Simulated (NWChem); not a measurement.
BNH$_{5}$F; SMILES of its parts BF.N

```xyz
8

B     -0.6615     0.2902     0.0000
H     -1.3032     0.2089     1.0284
H     -1.3024     0.2086    -1.0289
F      0.3334     1.2665     0.0002
N      0.2349    -1.1518     0.0007
H      0.8357    -1.1945    -0.8242
H     -0.3705    -1.9734     0.0027
H      0.8378    -1.1921     0.8242
```
Atoms are numbered in this order, from 1.

Computed with NWChem. Pople sets run with spherical d functions. Geometry: optimised at B3LYP/6-31G* (spherical d). Core excitations by TDA in a window of 1s orbitals, non-relativistic and unshifted: absolute energies depend strongly on the exact-exchange share.

For level B K edge, PBE/def2-TZVP:

- first 1s excitation (eV): 175.8
- dipole oscillator strength of the first: 0.0018
- first state with f > 0.002 (eV): 178.6
- dipole oscillator strength of that state: 0.0096

**Question.** Estimate the same quantities for level N K edge, BHandHLYP/6-311G**.

**Answer.** 
| Quantity | Result |
|---|---|
| first 1s excitation (eV) | 400.8 |
| dipole oscillator strength of the first | 0.0141 |
| first state with f > 0.002 (eV) | 400.8 |
| dipole oscillator strength of that state | 0.0141 |
